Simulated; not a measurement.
Reaction (substitution at a C–Si bond): `CC#C[SiH2]C` + `[OH][GeH3]` → `CC#C[O][GeH3]` + `C[SiH3]`

Computed with an electronic-structure code on PBE0-D4/def2-TZVP structures; ΔE is electronic, products minus reactants. CBS: MP2 limit from def2 TZ/QZ plus the TZ coupled-cluster correction, frozen cores. This one scheme is used for every species. DFT in def2-TZVPP. For Ge outer-core shells are correlated without core-valence functions, which leaves a few kJ/mol of doubt a bond. Scalar relativity is left out up to krypton.

```
             level  ΔE (kcal/mol)
           PBE0-D4           28.1
           ωB97X-V           28.4
           ωB97M-V           29.8
            r2SCAN           29.5
SCS-MP2/def2-TZVPP           31.7
   CCSD/def2-TZVPP           30.8
    MP2/def2-QZVPP           33.2
      HF/CBS(def2)           29.4
```

What does CCSD(T)/CBS give? (Estimate.)

The program gave: +32.1 kcal/mol. The listed levels differ from it by -4.0, -3.7, -2.3, -2.6, -0.4, -1.3, 1.1, -2.7 kcal/mol.

Largest T1 diagnostic among the species: 0.012.

From PBE to PBE0 (25 % exact exchange), in def2-TZVPP and without D4, ΔE moves by +0.9 kcal/mol. In def2-TZVPP, CCSD(T) changes the Hartree–Fock value by +1.6 kcal/mol (the triples alone add +0.1 kcal/mol) and MP2 changes it by +3.2 kcal/mol.

CCSD(T)/CBS has its own doubt, a few kJ/mol and more with outer-core shells, so smaller differences from it don't rank the levels.

Wall times of runs on species here (6 to 13 atoms): PBE0-D4/def2-TZVPP single point (4 runs), 0.4 to 3.3 s each; wB97M-V/def2-TZVPP single point (4 runs), 1.3 to 13 s each; PBE0-D4/def2-TZVP vibrational analysis (2 runs), 11 to 18 s each; CCSD(T)/def2-TZVPP single point (4 runs), 2.5 s to 4.4 min each. They ran on 4 threads of various Arm Neoverse and Intel Xeon processors. The hosts were shared, and the program was a development build.
